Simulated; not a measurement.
`FCC#CI`. Total charge 0; spin multiplicity 1. I: def2 effective core potential.

```xyz
7

F     1.800    0.071    0.896
C     0.452    0.370    0.893
C    -0.197   -0.119   -0.308
C    -0.752   -0.518   -1.299
I    -1.654   -1.175   -2.928
H     0.003   -0.087    1.780
H     0.347    1.457    0.966
```

Problem. List the harmonic frequencies (cm⁻¹, unscaled) at PBE0-D4/def2-TZVP. (Best estimate.)

Solution. The program gave: 98, 149, 283, 359, 390, 611, 1022, 1028, 1094, 1260, 1398, 1482, 2313, 3053, 3095.

Problem. Is this a minimum?

Solution. Yes, all 15 modes are real.

Problem. Give the ideal-gas thermochemistry at 298.15 K and 1 bar (rigid rotor, harmonic oscillator; point group Cs, symmetry number 1).

Solution. Zero-point energy 105.5 kJ/mol; H(298) − E = 122.7 kJ/mol; entropy 333.4 J/(mol·K), of which translation 173.9, rotation 115.3, vibration 44.2; G(298) − E = 23.3 kJ/mol. Modes under 100 cm⁻¹ are hindered rotations or soft bends, so the harmonic entropy is rough.

Wall times of runs on this molecule (7 atoms): PBE0-D4/def2-TZVP relaxation, 22 s; PBE0-D4/def2-TZVP vibrational analysis, 83 s. They ran on 4 threads (processor not recorded). The program was a development build.
